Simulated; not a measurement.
A set of 12 reactions (ligand exchange), with CCSD(T)/CBS values in kJ/mol:

| reaction | ΔE |
| --- | --- |
| `NB(Cl)Br` + `O[SiH3]` → `NB(Cl)O[SiH3]` + HBr | -41.1 |
| `[SiH3]C[NH][AlH][SH]` + HBr → `[SH][AlH][Br]` + `NC[SiH3]` | -74.7 |
| `BN(C)[SiH2]Cl` + `SS` → `SS[SiH2]Cl` + `BNC` | -13.7 |
| `[CH3][Al]([SiH3])[SiH3]` + `COB(N)O` → `COB(N)O[SiH3]` + `[CH3][AlH][SiH3]` | -79.1 |
| `[SiH3]C(Cl)[TeH]` + `[OH][SnH3]` → `[SiH3][O][SnH3]` + `ClC[TeH]` | -100.9 |
| `CC[Te][SiH3]` + `C=C[Si](N)(O)F` → `C=C[Si](N)(F)O[SiH3]` + `CC[TeH]` | -42.7 |
| `CC(C)[S][Al]([CH3])[CH3]` + `BN` → `B[NH][Al]([CH3])[CH3]` + `CC(C)S` | 33.8 |
| `[SiH3]C[SiH2][SeH]` + H–F → `F[SiH2]C[SiH3]` + H₂Se | -66.9 |
| `C[Se][InH][Cl]` + HI → `[Cl][InH][I]` + `C[SeH]` | -32.1 |
| `[OH][Sn]([F])([F])[F]` + HBr → `[F][Sn]([F])([F])[Br]` + H₂O | -77.3 |
| `O[SiH](F)[SiH3]` + `O[SiH3]` → `O[SiH]([SiH3])O[SiH3]` + H–F | 22.9 |
| `BN(C=C)[SiH2][SiH3]` + `C[Si](O)(O)Br` → `C[Si](O)(Br)O[SiH3]` + `BN([SiH3])C=C` | -107.5 |

Program: an electronic-structure code. Geometries: PBE0-D4/def2-TZVP. ΔE: electronic, gas phase. CCSD(T)/CBS is the MP2 limit (def2-TZVPP, def2-QZVPP) plus CCSD(T) − MP2 in def2-TZVPP, frozen cores. This one scheme is used for every species. Functionals use def2-TZVPP. B3LYP here is the variant with VWN-RPA as its local correlation; programs differ in this. Elements past krypton have def2 core potentials. For Br, I, In, Se, Sn, Te outer-core shells are correlated without core-valence functions, which leaves a few kJ/mol of doubt a bond. Scalar relativity is left out up to krypton. One conformer a species, not always the lowest.

Q: Give the mean, mean absolute and largest difference (level minus CCSD(T)/CBS, kJ/mol) for: PBE-D4, r2SCAN-D4, PBE0-D4, B3LYP-D4, ωB97M-V, B2PLYP, r2SCAN, MP2/def2-TZVPP, SCS-MP2/def2-TZVPP, CCSD/def2-TZVPP, HF/def2-QZVPP, HF/CBS(def2), MP2/CBS(def2), CCSD/CBS(def2). (Estimate.)

A: Computed: 
```json
{"level": "PBE-D4", "mean": "9.2", "mean absolute": "11.4", "largest": "29.3"}
{"level": "r2SCAN-D4", "mean": "1.5", "mean absolute": "3.9", "largest": "9.1"}
{"level": "PBE0-D4", "mean": "4.8", "mean absolute": "7.2", "largest": "20.1"}
{"level": "B3LYP-D4", "mean": "-1.4", "mean absolute": "3.6", "largest": "-8.5"}
{"level": "ωB97M-V", "mean": "-1.3", "mean absolute": "2.7", "largest": "-8.1"}
{"level": "B2PLYP", "mean": "-2.5", "mean absolute": "5.2", "largest": "-14.9"}
{"level": "r2SCAN", "mean": "1.2", "mean absolute": "4.2", "largest": "-9.3"}
{"level": "MP2/def2-TZVPP", "mean": "0.5", "mean absolute": "2.8", "largest": "-6.8"}
{"level": "SCS-MP2/def2-TZVPP", "mean": "-2.7", "mean absolute": "5.9", "largest": "-12.3"}
{"level": "CCSD/def2-TZVPP", "mean": "-2.0", "mean absolute": "5.2", "largest": "-9.6"}
{"level": "HF/def2-QZVPP", "mean": "-17.3", "mean absolute": "21.0", "largest": "-37.7"}
{"level": "HF/CBS(def2)", "mean": "-17.4", "mean absolute": "21.1", "largest": "-37.9"}
{"level": "MP2/CBS(def2)", "mean": "-0.1", "mean absolute": "4.4", "largest": "-8.2"}
{"level": "CCSD/CBS(def2)", "mean": "-2.5", "mean absolute": "3.2", "largest": "-5.5"}
```

The largest T1 diagnostic in the set is 0.015, for `[OH][Sn]([F])([F])[F]` (customary mark 0.02).

CCSD(T)/CBS is a level of theory with its own doubt, and the functionals carry their triple-zeta basis error, so these figures describe this set and don't rank the functionals.

Wall-clock times of runs on species here (2 to 20 atoms): PBE-D4/def2-TZVPP single point (44 runs), 0.2 to 17 s each on 2 to 4 threads, plus one NVIDIA H100 GPU for 7 of the runs; B3LYP-D4/def2-TZVPP single point (44 runs), 0.25 to 23 s each on 2 to 4 threads, plus one NVIDIA H100 GPU for 7 of the runs; B97M-V/def2-TZVPP single point (38 runs), 0.45 to 22 s each on 2 to 4 threads, plus one NVIDIA H100 GPU for 5 of the runs; wB97M-V/def2-TZVPP single point (44 runs), 0.55 to 26 s each on 2 to 4 threads, plus one NVIDIA H100 GPU for 7 of the runs; PBE0-D4/def2-TZVP relaxation (44 runs), 0.76 s to 7.6 min each on 2 to 4 threads, plus one NVIDIA H100 GPU for 9 of the runs; PBE0-D4/def2-TZVP vibrational analysis (36 runs), 0.8 s to 5.2 min each on 2 to 4 threads, plus one NVIDIA H100 GPU for 5 of the runs. They ran on various AMD EPYC, Arm Neoverse and Intel Xeon processors (where recorded). Some hosts and some GPUs were shared with other jobs. The program was a development build.
